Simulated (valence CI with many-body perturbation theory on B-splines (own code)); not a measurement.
The numbers below are computed, except where a source is named.
# Cn61+: magnetic and hyperfine properties of the levels

Method: relativistic CI+MBPT: five valence electrons over a frozen Dirac-Fock core [Kr] 4d10, radial functions for each j: 7 s, 7 p, 7 d, 7 f, 4 g, 2 h, with the one-electron correlation potential Σ1 (screened to all orders), the two-electron term Σ2, the three-electron term Σ3, Breit, model QED; selected single and double excitations, second order for the rest, scaled by the run's own slope (own B-spline code, finite nucleus).

No measured spectrum was set against this ion. As an estimate, large intervals hold to a few tenths of a per cent, small ones and those within an open d or f shell to about a per cent. Among the levels kept, up to 970 cm⁻¹ of a level comes from second order outside the variational space, and about a tenth of that is noise between levels of different J, which matters for small intervals. Only levels of the ground parity were solved; by the run's estimate the other parity begins above the list, which can be wrong where configurations are misplaced. The start configuration was taken from a lighter ion of the sequence.

A/g_I is the dipole constant over the nuclear g factor μ/I (μ in nuclear magnetons, uniformly magnetised nucleus), B/Q the quadrupole constant per barn. Both hold the static response of the core; the bare values leave it out. Large factors of s and p1/2 electrons are usually good to 5 to 10 %; those of open d and f shells near neutrality can be off by tens of per cent, and small factors of p3/2, d and f electrons come from cancelling terms and can be off by a factor of two or in sign, in half-filled shells by more. B is blank for J = 1/2, where it vanishes, and for nearly pure S terms. Energies count from the lowest level.

Levels are named by their leading jj configuration (3d3/2^4 stands for four electrons in 3d with j = 3/2), which in mixed levels can hold well under half, so a name can repeat and another be missing. Letters in brackets count levels of one name in rising energy.

```csv
Level,E (eV),g,A/g_I (MHz),A/g_I bare,B/Q (MHz/b),B/Q bare
(4f5/2^5) J=5/2,0.000,0.786,29600,28900,-32100,-28800
(4f5/2^4 4f7/2) J=7/2 [a],37.884,0.990,20000,20500,-26500,-24000
(4f5/2^4 4f7/2) J=5/2 [a],39.636,0.909,24300,24400,-19200,-16900
(4f5/2^4 4f7/2) J=3/2 [a],40.732,0.827,29200,29100,-9870,-8500
(4f5/2^4 4f7/2) J=1/2,43.432,0.024,66500,61500,,
(4f5/2^4 4f7/2) J=15/2,43.792,0.983,21300,22000,8070,6240
(4f5/2^4 4f7/2) J=9/2 [a],45.610,0.998,20300,21000,-9090,-8430
(4f5/2^4 4f7/2) J=11/2 [a],47.217,0.989,21000,21700,704,257
(4f5/2^4 4f7/2) J=13/2,48.054,0.980,21400,22100,-629,-1130
(4f5/2^4 4f7/2) J=7/2 [b],50.942,1.030,18900,19900,2720,2340
(4f5/2^4 4f7/2) J=9/2 [b],54.208,1.035,19100,20200,22000,19400
(4f5/2^4 4f7/2) J=5/2 [b],56.410,1.188,12100,14100,6910,5900
(4f5/2^4 4f7/2) J=11/2 [b],58.319,1.057,18500,19800,43700,38400
(4f5/2^4 4f7/2) J=3/2 [b],59.193,1.431,-146,3220,19100,16700
(4f5/2^4 4f7/2) J=7/2 [c],73.269,1.196,12000,14200,49300,43400
(4f5/2^3 4f7/2^2) J=9/2 [a],79.733,1.054,16600,17300,-21500,-19400
(4f5/2^3 4f7/2^2) J=5/2 [a],81.550,0.922,24100,24400,-20800,-18500
(4f5/2^3 4f7/2^2) J=15/2 [a],82.512,1.043,18600,19700,-3610,-3910
(4f5/2^3 4f7/2^2) J=7/2 [a],82.605,1.083,15100,16000,-1220,-1080
(4f5/2^3 4f7/2^2) J=3/2 [a],83.333,0.784,29900,29200,626,385
(4f5/2^3 4f7/2^2) J=11/2 [a],83.526,1.046,17700,18600,-13800,-12500
(4f5/2^3 4f7/2^2) J=1/2 [a],83.603,0.159,64500,61200,,
(4f5/2^3 4f7/2^2) J=13/2 [a],84.483,1.041,18400,19400,-9320,-8650
(4f5/2^3 4f7/2^2) J=17/2 [a],84.641,1.015,19500,20300,19300,16600
(4f5/2^3 4f7/2^2) J=5/2 [b],86.277,1.175,10800,12300,999,1020
(4f5/2^3 4f7/2^2) J=7/2 [b],87.770,0.969,22300,23000,-1710,-1560
(4f5/2^3 4f7/2^2) J=9/2 [b],88.116,1.075,16500,17600,17200,15000
(4f5/2^3 4f7/2^2) J=21/2,88.944,1.020,19600,20600,40700,35500
(4f5/2^3 4f7/2^2) J=15/2 [b],88.978,1.002,20000,20800,4040,3520
(4f5/2^3 4f7/2^2) J=19/2,89.154,1.020,19500,20400,30800,26800
(4f5/2^3 4f7/2^2) J=3/2 [b],89.381,1.608,-11500,-7880,12400,10900
(4f5/2^3 4f7/2^2) J=9/2 [c],89.829,1.033,18800,19700,210,109
(4f5/2^3 4f7/2^2) J=17/2 [b],90.034,0.992,20900,21600,-268,-214
(4f5/2^3 4f7/2^2) J=11/2 [b],90.323,0.994,20800,21600,-343,-412
(4f5/2^3 4f7/2^2) J=13/2 [b],90.338,0.997,21000,21900,1660,1370
(4f5/2^3 4f7/2^2) J=13/2 [c],91.417,1.007,19700,20500,89.7,118
(4f5/2^3 4f7/2^2) J=9/2 [d],92.695,1.034,19200,20300,2630,2170
(4f5/2^3 4f7/2^2) J=11/2 [c],92.820,1.128,14200,15700,33500,29400
(4f5/2^3 4f7/2^2) J=5/2 [c],93.750,0.852,27600,27600,15500,13600
(4f5/2^3 4f7/2^2) J=15/2 [c],94.768,1.056,17700,18800,11300,9320
```

Cost: the run behind this took 4.9 min on one thread of Intel Xeon at 2.3 GHz. The host was shared with other jobs, which can slow a run.
